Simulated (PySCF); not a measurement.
## La(III) with different ligands

Computed with PySCF 2.14.0, PBE0, def2-SVP on the ligands, density fitting, scalar-relativistic core potentials, no spin-orbit coupling, vacuum. The metal has def2-SVP with ECP46. Each complex is relaxed within the symmetry of a template of the same shape. Distances are means of the shortest metal–ligand contacts, charges and spins Mulliken's; removal energies are rigid, with the ligand's formal charge and no counterpoise, so too large; for an anion taken off a cation in vacuum most of it is the attraction of opposite charges, and multiply charged cations can part far more cheaply with an electron moved from ligand to metal.

```csv
complex,point group,M–first ligand (Å),charge on M (e),dipole (D),HOMO–LUMO gap (eV),removal of one first-named ligand (eV),"strongest infrared band, degenerate modes summed (cm⁻¹)",unstable modes (below −25 cm⁻¹)
LaH3(H2O),Cs,2.147,0.77,7.79,4.82,8.59,1316,0
LaCl3(H2O),C1,2.634,0.95,5.03,6.57,8.83,3924,0
La(CH3)3(NH3),Cs,2.531,1.12,7.96,4.45,8.29,–,3
```

What does the calculation give for La(OH)3(NH3)?

point group: Cs, M–first ligand (Å): 2.206, charge on M (e): 0.99, dipole (D): 4.37, HOMO–LUMO gap (eV): 6.32, removal of one first-named ligand (eV): 9.91, strongest infrared band, degenerate modes summed (cm⁻¹): 550, unstable modes (below −25 cm⁻¹): 0.
```xyz
11

La    0.1770   -0.2177    0.2699
O     1.2873    1.3833    1.3031
H     1.8140    1.9984    1.8129
O    -1.4926   -1.1903    1.3350
H    -2.1236   -1.6848    1.8583
O     1.2161   -1.3517   -1.3108
H     1.7363   -1.8857   -1.9107
N    -1.3424    1.3645   -1.3457
H    -1.9507    1.9878   -0.8131
H    -0.7845    1.9606   -1.9584
H    -1.9532    0.8176   -1.9540
```

Members with unstable modes aren't minima as they stand: saddle points kept by symmetry or, where the modes are soft, flat surfaces and noise. Moved off a saddle point of the template and relaxed again: LaCl3(H2O). One start shape was tried for each, so a minimum needn't be the lowest isomer.

Time and hardware: 16 timed runs behind this (inputs of 7 to 17 atoms) needed 0.6 s to 5.3 min of wall time each (median 21 s), on 2 to 4 threads of Arm Neoverse V1 or Arm Neoverse V2. The hosts were shared with other jobs.
